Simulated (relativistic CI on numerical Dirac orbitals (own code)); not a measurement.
## Sensitivity of the levels of Fl86+ to α and to the nuclear radius

Method of calculation: Dirac-Coulomb-Breit CI, KLI orbitals optimised for each configuration, derivatives by finite differences, unscaled Slater integrals, QED left out (own radial code, finite nucleus).

Configuration list (outside the closed core [Ne] 3s2): 3p⁶3d¹⁰, 3p⁶3d⁹4s, 3p⁶3d⁹4p, 3p⁶3d⁹4d, 3p⁵3d¹⁰4s, 3p⁶3d⁸4s², 3p⁶3d⁹4f, 3p⁶3d⁸4s4p. Levels of other configurations are missing.

With x = (α/α₀)² − 1 an excitation energy changes as ω = ω₀ + qx; K = 2q/ω₀ is the relative enhancement. Terms are leading LS components, so labels can repeat. The field-shift factor is F = δν/δ⟨r²⟩ for the transition from the lowest level.

Lowest level 3p⁶3d¹⁰ ¹S0.

| Level | ω₀ (cm⁻¹) | q (cm⁻¹) | F (GHz/fm²) |
| --- | --- | --- | --- |
| 3p⁶3d⁹4s ³D3 | 32580971 | -1.919e+07 | 153000 |
| 3p⁶3d⁹4s ¹D2 | 32615969 | -1.917e+07 | 153000 |
| 3p⁶3d⁹4p ³P°2 | 34316863 | -1.903e+07 | 40600 |
| 3p⁶3d⁹4p ³F°3 | 34328810 | -1.903e+07 | 40500 |
| 3p⁶3d⁹4s ³D1 | 36737311 | -1.484e+07 | 154000 |
| 3p⁶3d⁹4s ³D2 | 36753217 | -1.484e+07 | 154000 |
| 3p⁶3d⁹4p ³F°2 | 38461592 | -1.47e+07 | 42000 |
| 3p⁶3d⁹4p ³D°1 | 38527217 | -1.466e+07 | 41900 |
| 3p⁵3d¹⁰4s ³P°2 | 42408865 | -1.386e+07 | 151000 |
| 3p⁵3d¹⁰4s ¹P°1 | 42456194 | -1.368e+07 | 149000 |
| 3p⁶3d⁹4p ³F°4 | 43220611 | -3.013e+06 | 4570 |
| 3p⁶3d⁹4p ¹D°2 | 43280104 | -3.337e+06 | 9030 |
| 3p⁶3d⁹4p ³D°3 | 43298087 | -3.002e+06 | 4580 |
| 3p⁶3d⁹4p ¹P°1 | 43310903 | -3.464e+06 | 10800 |
| 3p⁶3d⁹4d ³P1 | 45513676 | -2.73e+06 | 4830 |
| 3p⁶3d⁹4d ³G4 | 45550134 | -2.749e+06 | 4830 |
| 3p⁶3d⁹4d ³D2 | 45587425 | -2.735e+06 | 4840 |
| 3p⁶3d⁹4d ³F3 | 45614649 | -2.735e+06 | 4830 |
| 3p⁶3d⁹4d ¹P1 | 47085816 | -1.025e+06 | 5250 |
| 3p⁶3d⁹4d ³G5 | 47100661 | -1.03e+06 | 5250 |
| 3p⁶3d⁹4d ³D3 | 47169053 | -1.018e+06 | 5260 |
| 3p⁶3d⁹4d ¹D2 | 47191042 | -1.011e+06 | 5260 |
| 3p⁶3d⁹4d ³F4 | 47193624 | -1.018e+06 | 5260 |

At this charge energies of transitions that change n are usually good to better than 1 %, and those within a shell (Δn = 0) to a few per cent.

Q: Which transition from the lowest level has the largest |K|?

A: 3p⁶3d⁹4s ³D3 at 32580971 cm⁻¹, K = -1.18.
